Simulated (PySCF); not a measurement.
C₄H₇In, SMILES C=[CH][InH][CH]=C.

Geometry optimised at B3LYP-D3(BJ)/def2-SVP. The structure was generated by enumeration; whether it is a known compound was not checked. The def2 effective core potentials stand for the cores of In; spin–orbit coupling is left out. One conformer was computed; it need not be the lowest.

Two levels are set side by side: PBE/def2-TZVP (PySCF) and CAM-B3LYP/def2-TZVP (PySCF). Same geometry, gas phase. Differences are taken from unrounded values.

| quantity | CAM-B3LYP |
|---|---|
| orbital gap (eV) | 7.85 |
| highest occupied level (eV) | -8.69 |
| lowest empty level (eV) | -0.84 |
| dipole moment (D) | 0.55 |
| mean polarisability (bohr³) | 87.4 |

**Question.** What does PBE give, and how far is it from CAM-B3LYP? (Estimate from the structure and the level; the computed values follow.)

**Answer.** 
| quantity | PBE | PBE minus CAM-B3LYP |
|---|---|---|
| orbital gap (eV) | 3.69 | -4.16 |
| highest occupied level (eV) | -6.18 | 2.51 |
| lowest empty level (eV) | -2.49 | -1.65 |
| dipole moment (D) | 0.63 | 0.08 |
| mean polarisability (bohr³) | 91.4 | 4.1 |

PBE's occupied levels lie high since its potential decays too fast outside the molecule; exact exchange lowers them and widens the gap. PBE's more diffuse valence density responds more strongly to a field. Differences between two approximate levels are no errors against the true value.

Rough cost on one machine, each run with all the roots and properties that it gave: CAM-B3LYP against PBE within a factor of 2.
